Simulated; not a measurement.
Input (RI-MP2/def2-TZVPP):
A basis named .json is the Basis Set Exchange file of that set.

Input:
```yaml
crystal:
  periodic: [false, false, false]
  atoms:
    - {symbol: O, position_ang: [-0.00000000, -0.00000000, -0.11564266]}
    - {symbol: H, position_ang: [0.00000000, 0.00000000, 0.92514126]}
basis:
  gaussian:
    orbitals: def2-TZVPP
    fitting: {mean_field: def2-universal-jkfit, correlation: def2-TZVPP-RIFIT.json}
total_charge: 1
magnetization: {spin_polarized: true, initial_magnetization: 2}
correlation: {method: mp2, electrons: outside_noble_gas}
```

Output:

```
Functional definition: HF
integrals: 0.00 GiB planned
95 factors; integrals over basis functions are off by at most 9.9e-1 eV
106 factors; integrals over basis functions are off by at most 7.1e-1 eV
mean field: 0.05 GiB planned
mean field evaluation 1: about -2040.2392 eV, gradient 1.6e1 eV
mean field evaluation 2: about -2040.9773 eV, gradient 4.3e0 eV
mean field evaluation 4: about -2041.0426 eV, gradient 2.4e-1 eV
mean field -2041.04321796 eV, -75.0069547913 hartree, gradient 1.6e-6 eV, S^2 2.014506; 0 other end points of the search recorded, 0 dependent functions left out
1 core orbitals not correlated
reference -2041.04321796 eV, -75.0069547913 hartree; 4, 2 occupied and 40, 42 virtual orbitals, 106 factors
second order -3.87886731 eV of doubles, -0.00000000 eV of singles
Total energy: -2044.92208527 eV, -75.1495005357 hartree
```
